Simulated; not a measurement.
Reactions of `[SiH3][CH2][InH][SiH3]`.

Calculated with an electronic-structure code (gas phase, PBE0-D4/def2-TZVP geometries, no zero-point term in ΔE). CBS: MP2 limit from def2 TZ/QZ plus the TZ coupled-cluster correction, frozen cores. This one scheme is used for every species. Functionals use def2-TZVPP. B3LYP here is the variant with VWN-RPA as its local correlation; programs differ in this. Elements past krypton have def2 core potentials. For In, Se outer-core shells are correlated without core-valence functions, which leaves a few kJ/mol of doubt a bond. Scalar relativity is left out up to krypton. Each species was taken in one conformer, which may not be the lowest.

| reaction | HF/CBS(def2) (eV) | B3LYP-D4 (eV) | B2PLYP (eV) |
| --- | --- | --- | --- |
| `[SiH3][CH2][InH][SiH3]` + `S[SiH2]S` → `[SiH3]S[SiH2]S` + `[SiH3][CH2][InH2]` | -0.33 | -0.31 | -0.28 |
| `[SiH3][CH2][InH][SiH3]` + H–F → `[F][InH][SiH3]` + `C[SiH3]` | -1.20 | -1.05 | -1.06 |
| `[SiH3][CH2][InH][SiH3]` + CH₄ → `[CH3][InH][CH2][SiH3]` + SiH₄ | 0.53 | 0.61 | 0.56 |
| `[SiH3][CH2][InH][SiH3]` + H₂O → `[OH][InH][CH2][SiH3]` + SiH₄ | -0.21 | -0.14 | -0.20 |
| `[SiH3][CH2][InH][SiH3]` + `CF` → `F[CH2][InH][SiH3]` + `C[SiH3]` | 0.31 | 0.26 | 0.27 |
| `[SiH3][CH2][InH][SiH3]` + H–F → `F[CH2][InH][SiH3]` + SiH₄ | 1.02 | 1.12 | 1.16 |
| `[SiH3][CH2][InH][SiH3]` + H₂ → `[SiH3][InH2]` + `C[SiH3]` | -0.62 | -0.32 | -0.34 |
| `[SiH3][CH2][InH][SiH3]` + H₂Se → `[SiH3][InH][SeH]` + `C[SiH3]` | -1.58 | -1.45 | -1.46 |
| `[SiH3][CH2][InH][SiH3]` + `BO` → `BOC[SiH3]` + `[SiH3][InH2]` | 0.86 | 0.95 | 1.02 |
| `[SiH3][CH2][InH][SiH3]` → `[SiH3][SiH2][CH2][InH2]` | 0.43 | 0.29 | 0.35 |

(1) Give the CCSD(T)/CBS values in the same order. (Estimate.)

Largest T1 diagnostic: 0.016, for `[F][InH][SiH3]`.

## Answers

(1) The program gave: -0.31, -0.87, 0.56, -0.13, 0.37, 1.38, -0.19, -1.38, 1.15, 0.26 eV.

Wall-clock times of runs on species here (2 to 13 atoms): PBE0-D4/def2-TZVPP single point (21 runs), 0.05 to 4.9 s each; B3LYP-D4/def2-TZVPP single point (21 runs), 0.1 to 8 s each; PBE0-D4/def2-TZVP relaxation (21 runs), 0.15 s to 3.2 min each; PBE0-D4/def2-TZVP vibrational analysis (18 runs), 0.15 s to 4.2 min each; CCSD(T)/def2-TZVPP single point (21 runs), 0.1 s to 7.7 min each. They ran on 2 to 4 threads of various AMD EPYC, Arm Neoverse and Intel Xeon processors (where recorded). Some hosts were shared, and the program was a development build.
